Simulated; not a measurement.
System: Si2H4Cl, charge 0, doublet. Si2H4Cl (SMILES [SiH2]([SiH2])Cl, doublet).
B3LYP-D3(BJ)/def2-TZVP minimum from the program:
```xyz
7

Si     0.3164     0.5603    -0.5398
Cl     1.4427    -0.2255     1.0167
Si    -1.8307    -0.3361    -0.4047
H      0.2720     2.0305    -0.3842
H      1.0267     0.2311    -1.7977
H     -2.7690     0.2504    -1.3965
H     -1.8571    -1.8178    -0.4832
```
Charge 0, spin multiplicity 2.

Total energies in cc-pV(D+d)Z, 19 correlated electrons, 15 frozen orbitals. UHF or UKS for unpaired electrons; spin-orbit terms are left out. Correlated methods leave the cores frozen. No relativity.

| method | program | energy (Eh) | minus CCSDT(Q) (mEh) |
|---|---|---|---|
| HF | unnamed code | -1039.71574 | 383.61 |
| MP2 | unnamed code | -1040.03472 | 64.63 |
| CCSD | unnamed code | -1040.08805 | 11.30 |
| CCSD(T) | unnamed code | -1040.09734 | 2.01 |
| CCSDT(Q) | unnamed code | -1040.09935 | 0.00 |

Rough core times of the program's runs on a shared machine: CCSD(T) under 20 s, CCSDT(Q) 40 min.
